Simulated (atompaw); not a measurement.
**Plane-wave convergence, PAW (atompaw) potential for O (Z = 8)**

atompaw 4.2.0.5 input, output lines left out:

```
O 8
GGA-PBESOL scalarrelativistic loggrid 1500 logderivrange -4 5 226
2 2 0 0 0 0
2 1 4
0 0 0
c
v
v
1
1.95 1.60 1.60 1.30
y
-0.28
n
y
-0.3
n
custom polynom vanderbiltortho besselshape
2 1 troulliermartins
1.95
0.70
1.95
1.95
```

The pseudo-atom Hamiltonian at the reference potential is diagonalised in spherical Bessel functions j_l(qr) that vanish at 20 bohr, with q² up to the cutoff. All-electron valence levels (Ry): 2s -1.7499, 2p -0.6596.

How do the lowest levels (Ry) of each channel move with the cutoff, and are there ghosts?

| cutoff (Ry) | s #1 | s #2 | p #1 | p #2 | d #1 | d #2 | f #1 | Σ f·Δε (mRy) |
| --- | --- | --- | --- | --- | --- | --- | --- | --- |
| 8 | -1.7281 | -0.0076 | -0.4391 | 0.0420 | 0.0790 | 0.1882 | 0.1203 | 925.5 |
| 12 | -1.7486 | -0.0087 | -0.6228 | 0.0403 | 0.0790 | 0.1882 | 0.1203 | 149.8 |
| 18 | -1.7497 | -0.0090 | -0.6584 | 0.0401 | 0.0790 | 0.1882 | 0.1203 | 5.1 |
| 25 | -1.7498 | -0.0091 | -0.6591 | 0.0401 | 0.0790 | 0.1882 | 0.1203 | 2.2 |
| 35 | -1.7499 | -0.0093 | -0.6595 | 0.0401 | 0.0790 | 0.1882 | 0.1203 | 0.3 |
| 45 | -1.7499 | -0.0099 | -0.6596 | 0.0401 | 0.0790 | 0.1882 | 0.1203 | 0.1 |
| 400 | -1.7499 | -1.6479 | -0.6596 | 0.0401 | 0.0790 | 0.1882 | 0.1203 | 0.0 |

Result: ghost state, extra bound levels that the all-electron valence spectrum of the same l lacks: s at -22.4 eV (a true bound ghost makes a file unfit for plane-wave use); 10 mRy is reached at 18 Ry and 1 mRy at 35 Ry.

The atompaw run behind this took 2.6 s of wall time on one thread (processor not recorded).
